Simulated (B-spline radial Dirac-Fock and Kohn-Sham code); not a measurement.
Electron momentum distribution of Rn⁸¹⁺: Compton profiles

System: radon as Rn⁸¹⁺, configuration [He] 2s2 2p1.

Input file task.json (cfg lists n, l and occupation; rrms is the nuclear radius in fm):

```json
{"items": [{
  "Z": 86,
  "q": 81,
  "cfg": [[1, 0, 2], [2, 0, 2], [2, 1, 1]],
  "A": 222,
  "rrms": 5.6915,
  "do": ["scatter"],
  "s": [0.0, 0.05, 0.1, 0.15, 0.2, 0.25, 0.3, 0.35, 0.4, 0.45, 0.5, 0.6, 0.7, 0.8, 0.9, 1.0, 1.1, 1.2, 1.4, 1.6, 1.8, 2.0, 2.5, 3.0, 3.5, 4.0, 5.0, 6.0],
  "pz": [0, 0.1, 0.14, 0.21, 0.3, 0.43, 0.62, 0.89, 1.3, 1.9, 2.7, 3.8, 5.5, 8.0, 11.0, 17.0, 24.0, 34.0, 49.0, 71.0, 100.0],
  "hv_scatter": [1000, 2000, 5000, 10000, 17479.3, 30000, 50000, 1000000]
}]}
```

Run with: `python xray_run.py task.json out`

Calculated with an atomic code on a B-spline grid, using the impulse approximation on relativistic Hartree-Fock (Dirac-Fock) wave functions, averaged over the configuration. pz is in atomic units of momentum; subshell profiles are per electron, for a selection of subshells; open shells are spread over both j values by their weights.

```tsv
pz	J total	J 2s1/2	J 2p1/2	J 2p3/2
8	0.07640	0.0228	0.0135	0.0154
11	0.06820	0.0190	0.0133	0.0151
17	0.05057	0.0113	0.0122	0.0134
24	0.03384	0.00495	0.0101	0.0103
34	0.02036	0.00137	0.00644	0.00578
49	0.01215	0.000742	0.00272	0.00196
71	0.006614	0.000617	0.000728	0.000385
100	0.002994	0.000304	0.000162	5.94e-05
```

**Question.** What is the peak value J(0), and which subshell contributes most to it?

**Answer.** J(0) = 0.08744. The 2s1/2 subshell gives the largest part, 64 %.

Mean momentum ⟨p⟩ by subshell (a.u.): 1s1/2 98.6, 2s1/2 36.7, 2p1/2 47.5, 2p3/2 40.0.
